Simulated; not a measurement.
The numbers below are computed, except where a source is named.
Species: Mt. Configuration: [Rn] 5f14 6d7 7s2 (a chosen configuration; the ground configuration is not known). Code: a radial shooting solver on a logarithmic mesh with Libxc functionals. Model: scalar-relativistic Kohn-Sham, r2SCAN, spin-polarised, spherical densities, finite nucleus; open shells are filled with parallel spins first (spin-orbit coupling, left out, can overturn this in heavy ions); meta-GGA in the generalised Kohn-Sham scheme; Fermi nuclear charge, rms radius 6.02 fm (estimated from 0.836 A^(1/3) + 0.57 fm).

Radial electron density D(r) = 4 pi r^2 rho(r):

| r (bohr) | D(r) (e/bohr) | spin D(r) |
|---|---|---|
| 0.002216 | 116.4 | 0.000168 |
| 0.003027 | 141.7 | 0.000152 |
| 0.004135 | 161.6 | 0.0000586 |
| 0.005695 | 169.6 | -0.000183 |
| 0.00778 | 162.3 | -0.000631 |
| 0.01063 | 147.3 | -0.00125 |
| 0.01452 | 145.2 | -0.00149 |
| 0.01984 | 174.0 | 0.000746 |
| 0.02732 | 217.5 | 0.0115 |
| 0.03732 | 220.6 | 0.0396 |
| 0.05099 | 184.6 | 0.0848 |
| 0.06965 | 192.4 | 0.106 |
| 0.09592 | 224.8 | 0.0390 |
| 0.131 | 174.6 | -0.0101 |
| 0.179 | 156.1 | 0.129 |
| 0.2446 | 167.8 | 0.129 |
| 0.3341 | 93.02 | 0.00622 |
| 0.4601 | 68.51 | 0.358 |
| 0.6286 | 61.82 | 0.140 |
| 0.8588 | 34.81 | 0.0760 |
| 1.173 | 19.02 | 1.39 |
| 1.603 | 9.641 | 2.08 |
| 2.207 | 4.431 | 1.30 |
| 3.016 | 1.761 | 0.389 |
| 4.12 | 0.4391 | 0.0389 |
| 5.628 | 0.05411 | -0.00363 |
| 7.689 | 0.002761 | -0.000683 |

D(r) has 5 maxima, at r = 0.00569, 0.0326, 0.0944, 0.222, 0.515 bohr, and minima at 0.0129, 0.0579, 0.161, 0.428 bohr, inside which lie 1.78, 10.60, 30.31, 62.83 electrons.

The calculation behind this took 0.25 s on one thread (processor not recorded).
